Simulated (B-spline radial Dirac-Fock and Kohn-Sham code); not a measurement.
## Form factor and incoherent scattering function of U⁷¹⁺

System: U⁷¹⁺ in the configuration [Ar] 3d3.

Input file task.json (cfg lists n, l and occupation; rrms is the nuclear radius in fm):

```json
{"items": [{
  "Z": 92,
  "q": 71,
  "cfg": [[1, 0, 2], [2, 0, 2], [2, 1, 6], [3, 0, 2], [3, 1, 6], [3, 2, 3]],
  "A": 238,
  "rrms": 5.8571,
  "do": ["scatter"],
  "s": [0.0, 0.07, 0.08, 0.1, 0.12, 0.15, 0.18, 0.22, 0.27, 0.33, 0.41, 0.5, 0.61, 0.75, 0.92, 1.13, 1.39, 1.7, 2.09, 2.56, 3.14, 3.85, 4.72],
  "pz": [0, 0.1, 0.2, 0.3, 0.4, 0.5, 0.6, 0.8, 1.0, 1.2, 1.4, 1.6, 1.8, 2.0, 2.5, 3.0, 4.0, 5.0, 7.0, 10.0, 15.0, 20.0, 30.0, 40.0, 60.0, 100.0],
  "hv_scatter": [2000, 5000, 8047.8, 17479.3, 20000, 30000, 50000, 100000]
}]}
```

Command: `python xray_run.py task.json out`

Method: configuration-average Dirac-Fock orbitals. Computed with a radial B-spline solver. f₀ is the Fourier transform of the spherical electron density, S the Waller-Hartree incoherent function, and s = sin θ/λ. The electron scattering factor follows from the Mott-Bethe formula f_e = 0.023934 Å⁻¹·(Z − f₀)/s².

```csv
s (Å⁻¹),f₀,S,f_e (Å)
0,21.000,0.000,–
0.07,20.990,0.010,346.847
0.08,20.987,0.013,265.566
0.1,20.980,0.020,169.979
0.12,20.971,0.029,118.056
0.15,20.955,0.045,75.573
0.18,20.935,0.064,52.496
0.22,20.904,0.096,35.157
0.27,20.855,0.144,23.358
0.33,20.784,0.215,15.652
0.41,20.668,0.330,10.156
0.5,20.509,0.486,6.844
0.61,20.275,0.715,4.613
0.75,19.919,1.060,3.067
0.92,19.405,1.551,2.053
1.13,18.663,2.246,1.375
1.39,17.615,3.200,0.921
1.7,16.244,4.407,0.627
2.09,14.450,5.928,0.425
2.56,12.369,7.642,0.291
3.14,10.155,9.474,0.199
3.85,8.142,11.276,0.135
4.72,6.600,12.944,0.092
```

f₀ starts at the number of electrons, 21, and has fallen to half at s ≈ 3.05 Å⁻¹. The sum of ⟨r²⟩ over the electrons is 0.2712 bohr². For an ion f_e diverges as s goes to zero, because of the net charge.
